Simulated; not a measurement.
Consider the ligand exchange at a B–C bond: `BC(O)=[Se]` + CH₃NH₂ → `BNC` + `OC=[Se]`.

Program: an electronic-structure code. Geometries: PBE0-D4/def2-TZVP. ΔE: electronic, gas phase. CCSD(T)/CBS is the MP2 limit (def2-TZVPP, def2-QZVPP) plus CCSD(T) − MP2 in def2-TZVPP, frozen cores. Functionals use def2-TZVPP. For Se outer-core shells are correlated without core-valence functions, which leaves a few kJ/mol of doubt a bond. Scalar relativity is left out up to krypton. One conformer a species, not always the lowest. Close contacts that the SMILES don't draw, and that count in the energies: Se···B 2.31 Å in `BC(O)=[Se]`.

CCSD(T)/CBS gives -108.7 kJ/mol.

Q: Another level gave -119.6 kJ/mol. Which?
A. MP2/def2-TZVPP
B. B97M-V/def2-TZVPP
C. PBE-D4/def2-TZVPP
D. BHLYP/def2-TZVPP

A: D. BHLYP -119.6, MP2/def2-TZVPP -106.7, PBE-D4 -91.8, B97M-V -102.0 kJ/mol.

Largest T1 diagnostic among the species: 0.019.

From PBE to PBE0 (25 % exact exchange), in def2-TZVPP and without D4, ΔE moves by −4.3 kJ/mol. Leaving LDA and LC-ωPBE aside and taking each functional with its dispersion term where it has one, the values, not all of them listed here, spread over 26.9 kJ/mol, from CAM-B3LYP-D4 to revPBE-D4. In def2-TZVPP, CCSD(T) changes the Hartree–Fock value by +22.0 kJ/mol (the triples alone add +4.0 kJ/mol) and MP2 changes it by +24.8 kJ/mol.

CCSD(T)/CBS has its own doubt, a few kJ/mol and more with outer-core shells, so smaller differences from it don't rank the levels.

Wall-clock times of runs on species here (5 to 9 atoms): revPBE-D4/def2-TZVPP single point (4 runs), 0.75 to 2.3 s each; LC-wPBE/def2-TZVPP single point (3 runs), 0.85 to 2.9 s each; MP2/def2-QZVPP single point (4 runs), 4.6 to 21 s each; PBE0-D4/def2-TZVP vibrational analysis (4 runs), 25 s to 1.9 min each. They ran on 2 to 4 threads of Arm Neoverse V1 or Arm Neoverse V2 (where recorded). Some hosts were shared, and the program was a development build.
